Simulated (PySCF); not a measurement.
Labels have come off several samples. The candidates:

A. `C=CCOC(=O)C=C`
B. SMILES C=C(C(=O)O)C1CC1
C. 2-hexynoic acid (CCCC#CC(=O)O)
D. `InChI=1S/C6H3Cl2F/c7-6(8)4-2-1-3-5-9/h6H,5H2`
E. `C/C=C\C=C\OC=O`

Spectrum 1. ¹H NMR (500 MHz, computed): δ 6.20 (br s, 1H), 2.44 (t, 2H), 1.58 (m, 2H), 1.28 (t, 3H). ¹³C{¹H} NMR (computed): δ 158.5 (C), 99.4 (C), 79.4 (C), 25.6 (CH2), 23.1 (CH2), 15.1 (CH3).

Spectrum 2. ¹H NMR (500 MHz, computed): δ 6.80 (br s, 1H), 6.28 (br s, 1H), 5.34 (br s, 1H), 2.20 (m, 1H), 1.03 (m, 2H), 0.45 (m, 2H). ¹³C{¹H} NMR (computed): δ 170.5 (C), 151.1 (C), 128.3 (CH2), 17.2 (CH2), 11.3 (CH).

Spectrum 3. ¹H NMR (500 MHz, computed): δ 7.01 (m, 1H), 6.42 (m, 1H), 6.34 (m, 1H), 6.23 (m, 1H), 5.66 (m, 1H), 5.57 (m, 1H), 4.79 (d, 2H). ¹³C{¹H} NMR (computed): δ 172.1 (C), 143.0 (CH), 140.8 (CH2), 136.3 (CH), 124.3 (CH2), 71.5 (CH2).

Spectrum 4. ¹H NMR (500 MHz, computed): δ 8.11 (d, 1H), 8.06 (s, 1H), 6.76 (m, 1H), 6.18 (m, 1H), 5.91 (m, 1H), 1.98 (d, 3H). ¹³C{¹H} NMR (computed): δ 161.5 (CH), 145.2 (CH), 137.4 (CH), 130.2 (CH), 118.2 (CH), 17.0 (CH3).

Spectrum 5. ¹H NMR (500 MHz, computed): δ 6.39 (s, 1H), 5.53 (m, 2H). ¹³C{¹H} NMR (computed): δ 89.0 (C), 86.9 (C), 81.6 (C), 79.4 (C), 73.7 (CH2), 71.8 (CH).

Relativity neglected, no solvent, equivalent nuclei averaged, a single conformation. Shieldings: GIAO PBE0/pcSseg-1; structure optimised with GFN2-xTB; PySCF 2.14.0 with density-fitted response routines.

Chemical shifts δ = σref − σ; TMS for ¹H, ¹³C, all at this level. Splittings of carbon signals by F and P are missing where no couplings were computed. Where no couplings were computed, multiplicities follow the n + 1 count of equivalent neighbours, and m marks all less simple cases (inequivalent or close neighbours, rings, F or P nearby). Acid and N–H amide carbonyl carbons lie up to 10 ppm further downfield in solution (hydrogen bonding). Shifts are as computed. Against solution values, carbons near 30 ppm lie about +3 ppm off and those near 130 ppm about +5 ppm; carbons on Cl a further +6 ppm (rms about the fit 2.1 ppm; single classes can miss by 10 ppm). Of 1328 compounds with measured shifts, 309 miss one by over three times the rms of a fit or turn the order of signals round; such compounds aren't used in these exercises. Signals without a measured value on file couldn't be tested in this way; 1H shifts scatter by 0.2 ppm about their fit, and single ones miss by 0.5 ppm. Carbons bonded to Cl come out too deshielded. OH and NH positions are gas-phase values without hydrogen bonding to other molecules.

Match each spectrum to its structure.

Answers

1–C, 2–B, 3–A, 4–E, 5–D.

- Spectrum 1 (C): 6 ¹³C signals; δC 158.5 is a carboxylic acid carbon; δC 99.4 is an alkyne carbon.
- Spectrum 2 (B): 5 ¹³C signals; δC 170.5 is a carboxylic acid carbon; δC 151.1 is an α carbon of a C=C–C=O unit.
- Spectrum 3 (A): 6 ¹³C signals; δC 172.1 is an ester carbonyl carbon; δC 143.0 is an alkene CH.
- Spectrum 4 (E): 6 ¹³C signals; δC 161.5 is an ester carbonyl carbon; δC 145.2 is an alkene carbon bearing oxygen.
- Spectrum 5 (D): 6 ¹³C signals; δC 89.0 is an alkyne carbon; δC 86.9 is an alkyne carbon.

Cost: 5 timed runs behind this (PBE0/pcSseg-1 NMR shielding; inputs of 12 to 16 atoms) needed 21 to 36 s of wall time each (median 30 s), on one thread of various Arm Neoverse and Intel Xeon processors. The hosts were shared, so the times are rough.
